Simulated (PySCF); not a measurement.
# Electron correlation in Cf (californium, neutral)

[Rn] 5f10 7s2, one real determinant. Computed with PySCF 2.14 in cc-pVDZ-X2C, with scalar relativity by spin-free X2C-1e. Frozen: [Kr] 4d10 4f14; 38 electrons correlated.

MP2 pair energies summed by pair of shells (mhartree):

| pair | energy | share (%) |
| --- | --- | --- |
| 5f-6p | -247.29 | 21.5 |
| 5f-5f | -243.78 | 21.2 |
| 5d-5f | -177.08 | 15.4 |
| 6p-6p | -97.01 | 8.4 |
| 5d-5d | -72.56 | 6.3 |
| 5d-6p | -68.62 | 6.0 |
| 5f-6s | -41.50 | 3.6 |
| 6p-7s | -30.74 | 2.7 |
| 5p-5d | -26.65 | 2.3 |
| 5f-7s | -25.21 | 2.2 |
| 5d-6s | -23.86 | 2.1 |
| 6s-6p | -23.50 | 2.0 |
| 5p-5f | -20.14 | 1.8 |
| 7s-7s | -16.53 | 1.4 |
| 5p-5p | -6.52 | 0.6 |
| 5p-6p | -6.01 | 0.5 |
| 5s-5d | -4.24 | 0.4 |
| 6s-6s | -4.01 | 0.3 |
| 5p-6s | -3.52 | 0.3 |
| 5d-7s | -3.33 | 0.3 |
| 5s-5f | -2.81 | 0.2 |
| 5s-5p | -2.47 | 0.2 |
| 6s-7s | -1.24 | 0.1 |
| 5s-6p | -0.49 | 0.0 |
| 5s-5s | -0.45 | 0.0 |
| 5p-7s | -0.22 | 0.0 |
| 5s-6s | -0.18 | 0.0 |
| 5s-7s | -0.01 | 0.0 |

Total MP2 correlation energy: -1150.0 mhartree.

Same-spin part -446.49 and opposite-spin part -703.49 mhartree; SCS-MP2 scales them by 1/3 and 6/5 to -993.02 mhartree.

The reference is one real determinant that mixes LS terms of this configuration.

This basis was not built for core-valence correlation, so the inner-shell part is incomplete.
